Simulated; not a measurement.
`Cc1cc(C)cc(O)c1` + `[CH3][GeH]([OH])[SeH]` → `C[O][GeH]([CH3])[SeH]` + `Cc1cccc(O)c1`  (substitution at a C–C bond)

Isolated molecules relaxed with PBE0-D4/def2-TZVP; ΔE leaves out vibrations. CCSD(T)/CBS is the MP2 limit (def2-TZVPP, def2-QZVPP) plus CCSD(T) − MP2 in def2-TZVPP, frozen cores. DFT in def2-TZVPP. B3LYP here is the variant with VWN-RPA as its local correlation; programs differ in this. For Ge, Se outer-core shells are correlated without core-valence functions, which leaves a few kJ/mol of doubt a bond. Scalar relativity is left out up to krypton. Each species was taken in one conformer, which may not be the lowest.

| level | ΔE (kJ/mol) | difference from CCSD(T)/CBS |
| --- | --- | --- |
| PBE-D4 | 65.6 | -1.7 |
| r2SCAN-D4 | 67.0 | -0.3 |
| PBE0-D4 | 67.7 | 0.4 |
| B3LYP-D4 | 61.0 | -6.3 |
| ωB97X-V | 63.1 | -4.2 |
| ωB97M-V | 65.5 | -1.8 |
| B2PLYP | 64.5 | -2.8 |
| PBE | 65.9 | -1.4 |
| r2SCAN | 66.9 | -0.4 |
| PBE0 | 68.0 | 0.7 |
| B3LYP | 61.6 | -5.7 |
| HF/def2-TZVPP | 58.8 | -8.5 |
| MP2/def2-TZVPP | 71.8 | 4.5 |
| SCS-MP2/def2-TZVPP | 66.5 | -0.8 |
| CCSD/def2-TZVPP | 65.1 | -2.2 |
| CCSD(T)/def2-TZVPP | 65.6 | -1.7 |
| HF/def2-QZVPP | 58.7 | -8.6 |
| MP2/def2-QZVPP | 72.8 | 5.5 |
| SCS-MP2/def2-QZVPP | 67.7 | 0.4 |
| HF/CBS(def2) | 58.7 | -8.6 |
| MP2/CBS(def2) | 73.5 | 6.2 |
| CCSD/CBS(def2) | 66.8 | -0.5 |
| CCSD(T)/CBS | 67.3 | 0 |

Largest T1 diagnostic among the species: 0.011.

In def2-TZVPP, CCSD(T) changes the Hartree–Fock value by +6.7 kJ/mol (the triples alone add +0.5 kJ/mol) and MP2 changes it by +13.0 kJ/mol.

CCSD(T)/CBS has its own doubt, a few kJ/mol and more with outer-core shells, so smaller differences from it don't rank the levels.

Wall times of runs on species here (10 to 19 atoms): PBE-D4/def2-TZVPP single point (4 runs), 2.5 to 12 s each on 2 to 4 threads, plus one NVIDIA H100 GPU for 3 of the runs; PBE0-D4/def2-TZVP vibrational analysis, 3.3 min on one NVIDIA H100 GPU, with 2 threads. They ran on AMD EPYC 7R13 or Arm Neoverse V2. The hosts and some GPUs were shared, so the times are rough. The program was a development build.
